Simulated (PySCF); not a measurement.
**Trend along the sixth-period p block: MGa molecules**

r²SCAN with double-zeta basis sets in PySCF, for the lowest determinant that a PBE0 search found; no spin–orbit coupling. De refers to high-spin ground-configuration atoms. A positive dipole means M(−)Ga(+).

```json
{"M": "Tl", "basis": "def2-SVP", "state (unpaired electrons)": "triplet (σ ↑, π ↑)", "Re (Å)": "2.911", "ωe (cm⁻¹)": "123", "De (eV)": "1.42", "μ (D)": "-0.86"}
{"M": "Pb", "basis": "def2-SVP", "state (unpaired electrons)": "quartet (σ ↑, π ↑↑)", "Re (Å)": "2.718", "ωe (cm⁻¹)": "166", "De (eV)": "2.19", "μ (D)": "0.35"}
{"M": "Bi", "basis": "def2-SVP", "state (unpaired electrons)": "triplet (π ↑↑)", "Re (Å)": "2.841", "ωe (cm⁻¹)": "159", "De (eV)": "1.66", "μ (D)": "0.78"}
{"M": "At", "basis": "def2-SVP", "state (unpaired electrons)": "singlet (closed shell)", "Re (Å)": "2.673", "ωe (cm⁻¹)": "198", "De (eV)": "3.58", "μ (D)": "2.04"}
```

The shortest bond is that of GaAt (2.673 Å), the longest that of TlGa (2.911 Å). GaAt is bound most strongly (3.58 eV) and TlGa least (1.42 eV).

The state changes along the series, so neighbouring rows are not always alike in their bonding.

These are scalar-relativistic numbers at best; spin–orbit coupling would shift them, the dissociation energy most. States were picked by a PBE0 search and need not be the measured ground states.
